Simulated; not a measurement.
`CO[SiH](N)S` + `C[NH][GeH2][F]` → `CO[SiH](F)S` + `C[NH][GeH2][NH2]`  (redistribution)

Gas-phase electronic energies from the program, PBE0-D4/def2-TZVP geometries. CCSD(T)/CBS is the MP2 limit (def2-TZVPP, def2-QZVPP) plus CCSD(T) − MP2 in def2-TZVPP, frozen cores. Functionals use def2-TZVPP. For Ge outer-core shells are correlated without core-valence functions, which leaves a few kJ/mol of doubt a bond. Scalar relativity is left out up to krypton. Each species was taken in one conformer, which may not be the lowest.

Question: Is it downhill or uphill in electronic energy at CCSD(T)/CBS, and by how much? (Estimate.)

Answer: The calculation gave: Downhill: ΔE = -3.7 kcal/mol.

Question: What do these levels give: PBE-D4, BLYP-D4, BLYP, CCSD(T)/def2-SVP, MP2/def2-TZVPP, CCSD/def2-TZVPP? (An estimate is asked.)

Answer: the program gave: PBE-D4 -1.8, BLYP-D4 -1.7, BLYP -2.4, CCSD(T)/def2-SVP -1.2, MP2/def2-TZVPP -3.5, CCSD/def2-TZVPP -4.0 kcal/mol.

Question: What do rigid-rotor, harmonic-oscillator terms from PBE0-D4/def2-TZVP frequencies (298.15 K, 1 bar) make of the CCSD(T)/CBS value? (Estimate.)

Answer: The calculation gave: ΔZPE = 0.0 kcal/mol, ΔH = -3.8 kcal/mol, ΔS = 2 J/(mol·K), ΔG = -3.9 kcal/mol.

Largest T1 diagnostic among the species: 0.012.

Leaving LDA and LC-ωPBE aside and taking each functional with its dispersion term where it has one, the values, not all of them listed here, spread over 1.5 kcal/mol, from PBE-QIDH to revPBE-D4. At CCSD(T), def2-SVP lies +2.5 kcal/mol from the extrapolated value and def2-TZVPP −0.1 kcal/mol.

Wall-clock times of runs on species here (10 to 12 atoms): LC-wPBE/def2-TZVPP single point (2 runs), 1.2 to 1.6 s each; PBE-D4/def2-TZVPP single point (4 runs), 1.2 to 2.8 s each; MP2/def2-QZVPP single point (4 runs), 8.5 to 22 s each; PBE0-D4/def2-TZVP vibrational analysis (4 runs), 72 s to 2.4 min each. They ran on 4 threads of various AMD EPYC, Arm Neoverse and Intel Xeon processors. The hosts were shared, and the program was a development build.
